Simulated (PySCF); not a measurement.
**Structure revision by computed shifts**

A compound C5H12Si3 gives the data below (simulated from a calculation) and was assigned the structure `C[Si@@H]1C[SiH2][C@H]1C#C[SiH3]`.

¹³C{¹H} NMR (computed): δ 88.6 (C), 72.7 (CH), -1.7 (CH), -11.3 (CH2, 2C).

¹H NMR (300 MHz, computed): δ 4.73 (m, 1H), 4.70 (m, 2H), 4.46 (m, 2H), 4.37 (m, 1H), 1.39 (m, 1H), 1.38 (m, 1H), 0.43 (m, 2H), -0.34 (m, 2H).

[PySCF 2.14.0 with density-fitted response routines: structure optimised with GFN2-xTB; σ from GIAO-PBE0/pcSseg-1; non-relativistic Hamiltonian; one averaged value for each set of equivalent atoms; in vacuum; a single conformation]

δ = σ(ref) − σ, references computed at the same level: ¹H, ¹³C vs TMS.

Question: Compare with the shifts computed for the proposed structure, pairing carbons in order of shift.

Answer: Atom-mapped SMILES (the numbers label the heavy atoms): `[CH3:1][Si@@H:2]1[CH2:3][SiH2:4][C@H:5]1[C:6]#[C:7][SiH3:8]`. Each H is labelled by its parent atom.

```tsv
atom	computed for proposal	given list	difference
C6	119.3	88.6	+30.7
C7	75.4	72.7	+2.7
C5	11.0	-1.7	+12.7
C1	0.1	-11.3	+11.4
C3	-3.7	-11.3	+7.6
```

The rms difference is 16.1 ppm and the largest +30.7 ppm at C6 (alkyne carbon). The proposal also would give 5 carbon signals, not 4. The carbon types in order of shift don't match either: C, C, CH, CH3, CH2 for the proposal against C, CH, CH, CH2, CH2 in the data. The proposal doesn't fit.

Question: Which isomer fits?

Answer: `InChI=1S/C5H12Si3/c1-2-5-7-3-6-4-8-5/h1,5H,3-4,6-8H2`.

Carbon types of the structure: 1 × C, 2 × CH, 2 × CH2, leaving 6 H on heteroatoms. δC 88.6: alkyne carbon; sp carbons lie upfield of alkene carbons because the cylindrical π system leaves one tensor component strongly shielded. δC 72.7: terminal alkyne carbon; sp carbons lie upfield of alkene carbons because the cylindrical π system leaves one tensor component strongly shielded. δC -1.7: propargylic sp3 CH bonded to 2 Si; an electropositive neighbour leaves it electron-rich and shielded. δC -11.3: sp3 CH2 bonded to 2 Si; an electropositive neighbour leaves it electron-rich and shielded.

Other isomers checked: C#C[SiH2][Si@@H]1C[SiH2][C@H]1C (rms 16.8 ppm); CC#C[Si@H]1[SiH2][C@H](C)[SiH2]1 (rms 21.6 ppm).

This is the structure that produced the data.

Shifts are as computed. Against solution values, carbons near 30 ppm lie about +3 ppm off and those near 130 ppm about +5 ppm. Of 1309 compounds with measured shifts, 239 miss one by over three times the rms of a fit or turn the order of signals round; such compounds aren't used in these exercises. No couplings were computed; multiplicities are counted from neighbouring protons, with m where these are inequivalent, close in shift, in a saturated or five-membered ring or joined by F or P, and br s for small geminal =CH2 splittings.

Timing: 4 timed runs behind this (PBE0/pcSseg-1 NMR shielding; inputs of 20 atoms) took 82 to 84 s of wall time each, on one thread of Arm Neoverse N1. The hosts were shared with other jobs.
